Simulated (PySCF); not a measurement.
Torsional profile of SMILES Cc1ccsc1-c1ccco1 (C9H8OS), singlet. Scanned: dihedral S5–C6–C7–O11; all other coordinates were relaxed at GFN2-xTB. Points at φ and −φ are mirror images. Heavy atoms are numbered in the order of the SMILES Cc1ccsc1-c1ccco1, hydrogens after them in the order of the atoms that carry them; the mirror image has the same energies with the sign of each dihedral reversed.

Computed with: RKS-B3LYP/6-31G* = PySCF with restricted B3LYP/6-31G*, spherical d, density fitting // GFN2-xTB; RKS-B3LYP/6-311+G** = restricted B3LYP/6-311+G**, spherical d, density fitting // GFN2-xTB in PySCF 2.14.0; RKS-B3LYP/LANL2DZ = restricted B3LYP/LANL2DZ, with its core potentials past Ne // GFN2-xTB (PySCF).

Energies in kJ/mol, each method relative to its own lowest point.

```tsv
φ / °	RKS-B3LYP/6-31G*	RKS-B3LYP/6-311+G**	RKS-B3LYP/LANL2DZ
-165	3.8	3.6	1.9
-150	4.5	3.7	3.0
-135	6.3	4.7	5.0
-120	9.4	6.8	8.3
-105	12.7	9.2	11.9
-90	14.3	10.8	14.1
-75	12.9	10.1	13.2
-60	9.3	7.4	9.9
-45	5.1	4.0	5.6
-30	1.8	1.3	2.3
-15	0.3	0.2	0.5
0	0.0	0.0	0.0
15	0.3	0.2	0.5
30	1.8	1.3	2.3
45	5.1	4.0	5.6
60	9.3	7.4	9.9
75	12.9	10.1	13.2
90	14.3	10.8	14.1
105	12.7	9.2	11.9
120	9.4	6.8	8.3
135	6.3	4.7	5.0
150	4.5	3.7	3.0
165	3.8	3.6	1.9
180	3.7	3.8	1.6
```
